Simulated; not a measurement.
Reactions of C4H5F, SMILES `C=CC(=C)F`.

Isolated molecules relaxed with PBE0-D4/def2-TZVP; ΔE leaves out vibrations. CCSD(T)/CBS adds triple-zeta CCSD(T) − MP2 to the extrapolated MP2 energy (def2 sets, frozen cores). This one scheme is used for every species. Functionals use def2-TZVPP. For Ge, Se outer-core shells are correlated without core-valence functions, which leaves a few kJ/mol of doubt a bond. Scalar relativity is left out up to krypton. One conformer a species, not always the lowest.

```csv
reaction,r2SCAN-D4 (kJ/mol),B2PLYP (kJ/mol)
`C=CC(=C)F` + `[GeH3][SeH]` → `C=C[Se][GeH3]` + `C=CF`,48,42
`C=CC(=C)F` → `C=C=C(C)F`,65,66
`C=CC(=C)F` + NH₃ → `C=CC(=C)N` + H–F,-16,-18
`C=CC(=C)F` → `CC#CCF`,78,63
`C=CC(=C)F` + `C[SiH2]O` → `C=C(F)O[SiH2]C` + `C=C`,38,39
```

Task: Give the CCSD(T)/CBS values in the same order. (Best estimate.)

Result: the program gave: 39, 69, -27, 67, 43 kJ/mol.

Largest T1 diagnostic: 0.012, for `C=CF`.

Wall times of runs on species here: PBE0-D4/def2-TZVP vibrational analysis (11 runs), 1.2 s to 4.5 min each. They ran on 2 to 4 threads of various AMD EPYC and Arm Neoverse processors (where recorded). Some shared hosts; development build.
